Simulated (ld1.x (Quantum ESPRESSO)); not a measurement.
# An all-electron radial function and its pseudo partner (Am (Z = 95))

Columns: radius, all-electron u(r) and pseudo u(r) of the 7s shell (level -4.07 eV) of americium in the configuration [Xe] 4f14 5d10 5f7 6s2 6p6 6d0 7s2 7p0; LDA (PZ), scalar-relativistic, ultrasoft scheme, ld1.x (Quantum ESPRESSO) 7.5.

```
r (bohr)  all-electron   pseudo
   0.125        0.0645  -0.1120
   0.250       -0.1150  -0.2158
   0.375        0.0635  -0.3039
   0.500        0.1683  -0.3705
   0.625        0.0977  -0.4121
   0.750       -0.0446  -0.4273
   0.875       -0.1710  -0.4169
   1.000       -0.2452  -0.3838
   1.125       -0.2638  -0.3316
   1.250       -0.2377  -0.2649
   1.375       -0.1807  -0.1882
   1.500       -0.1053  -0.1054
   1.625       -0.0214  -0.0202
   1.750        0.0641   0.0647
   1.875        0.1464   0.1465
   2.000        0.2227   0.2227
   2.125        0.2913   0.2913
   2.250        0.3515   0.3515
   2.375        0.4032   0.4032
   2.500        0.4466   0.4466
   2.625        0.4821   0.4821
   2.750        0.5105   0.5105
   2.875        0.5324   0.5324
   3.000        0.5484   0.5484
   3.125        0.5592   0.5592
   3.250        0.5655   0.5655
```

**Question.** How many radial nodes do the two functions have?

**Answer.** The all-electron 7s function has n − l − 1 = 6 (the table is too coarse to show those close to the nucleus); the pseudo-wave has 1, since 1 lower shell of the same l stays in the valence.

**Question.** At about which radius was the pseudo-wave matched?

**Answer.** 1.95 bohr, where the columns begin to agree (steps of 0.12 bohr).

**Question.** Is the pseudo-wave norm-conserving?

**Answer.** No, it belongs to an ultrasoft set: the norm inside the radius is not constrained, and the difference is carried by the augmentation charge.

The calculation behind this took 1.8 s on one thread (processor not recorded).
